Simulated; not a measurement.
A set of 12 reactions (hydrolysis), with CCSD(T)/CBS values in kJ/mol:

```tsv
reaction	ΔE
`C#C[SiH2]C[SiH3]` + H₂O → `C#C[SiH2]CO` + SiH₄	120.8
`C[S][Sn][O][SiH3]` + H₂O → `C[S][Sn][OH]` + `O[SiH3]`	27.3
`F[SiH]([SiH3])S` + H₂O → `O[SiH]([SiH3])S` + H–F	42.6
`F[Si](F)(F)[SnH3]` + H₂O → `O[Si](F)(F)F` + `[SnH4]`	-96.7
`[BH2][GeH2][O][SiH2]F` + H₂O → `[BH2][GeH2][OH]` + `O[SiH2]F`	18.9
`C[SiH2]C(N)F` + H₂O → `NC(F)[SiH2]O` + CH₄	-89.9
`N[CH2][GeH2][SiH3]` + H₂O → `O[CH2][GeH2][SiH3]` + NH₃	23.6
`N=CB(O)Cl` + H₂O → `OB(O)Cl` + `C=N`	-110.1
`C=[CH][SnH2][Br]` + H₂O → `[OH][SnH2][Br]` + `C=C`	-29.5
`CB(Cl)[SeH]` + H₂O → `CB(O)[SeH]` + HCl	-30.7
`[CH3][Mo]([NH2])(=[O])=[O]` + H₂O → `[CH3][Mo](=[O])(=[O])[OH]` + NH₃	-19.5
`C[O][GeH]([F])[C]#N` + H₂O → `C[O][GeH]([OH])[F]` + `C#N`	-35.3
```

Gas-phase electronic energies from the program, PBE0-D4/def2-TZVP geometries. CCSD(T)/CBS is the MP2 limit (def2-TZVPP, def2-QZVPP) plus CCSD(T) − MP2 in def2-TZVPP, frozen cores. This one scheme is used for every species. DFT in def2-TZVPP. Elements past krypton have def2 core potentials. For Br, Ge, Mo, Se, Sn outer-core shells are correlated without core-valence functions, which leaves a few kJ/mol of doubt a bond. Scalar relativity is left out up to krypton. Each species was taken in one conformer, which may not be the lowest.

(1) Give the mean, mean absolute and largest difference (level minus CCSD(T)/CBS, kJ/mol) for: PBE-D4, r2SCAN-D4, PBE0-D4, ωB97X-V, ωB97M-V, B2PLYP, PBE, PBE0, HF/def2-TZVPP, MP2/def2-TZVPP, CCSD/def2-TZVPP, SCS-MP2/def2-QZVPP, MP2/CBS(def2), CCSD/CBS(def2). (Estimate.)

The largest T1 diagnostic in the set is 0.025, for `[CH3][Mo](=[O])(=[O])[OH]` (customary mark 0.02).

CCSD(T)/CBS is a level of theory with its own doubt, and the functionals carry their triple-zeta basis error, so these figures describe this set and don't rank the functionals.

Results:

(1) The program gave:
| level | mean | mean absolute | largest |
| --- | --- | --- | --- |
| PBE-D4 | -1.3 | 5.9 | 17.9 |
| r2SCAN-D4 | -5.9 | 6.4 | -10.3 |
| PBE0-D4 | -1.2 | 3.1 | -7.3 |
| ωB97X-V | -5.8 | 6.1 | -13.9 |
| ωB97M-V | -4.8 | 5.1 | -8.7 |
| B2PLYP | -7.0 | 7.4 | -12.0 |
| PBE | -4.0 | 7.3 | -17.2 |
| PBE0 | -3.7 | 4.7 | -10.7 |
| HF/def2-TZVPP | -13.6 | 14.5 | -35.3 |
| MP2/def2-TZVPP | -0.9 | 3.0 | -10.3 |
| CCSD/def2-TZVPP | -4.2 | 4.2 | -14.1 |
| SCS-MP2/def2-QZVPP | -2.5 | 2.6 | -8.8 |
| MP2/CBS(def2) | 2.0 | 2.6 | 10.1 |
| CCSD/CBS(def2) | -1.3 | 1.5 | -3.6 |

Wall-clock times of runs on species here (2 to 13 atoms): PBE-D4/def2-TZVPP single point (36 runs), 0.2 to 8.5 s each on 2 to 4 threads, plus one NVIDIA H100 GPU for one of the runs; CCSD(T)/def2-QZVPP single point (10 runs), 0.75 to 21 s each on 2 threads, plus one NVIDIA H100 GPU for 2 of the runs; MP2/def2-QZVPP single point (26 runs), 4.3 to 43 s each on 2 to 4 threads, plus one NVIDIA H100 GPU for 2 of the runs; PBE0-D4/def2-TZVP vibrational analysis (28 runs), 0.8 s to 4 min each on 2 to 4 threads. They ran on various AMD EPYC, Arm Neoverse and Intel Xeon processors (where recorded). Some hosts and some GPUs were shared, so the times are rough. The program was a development build.
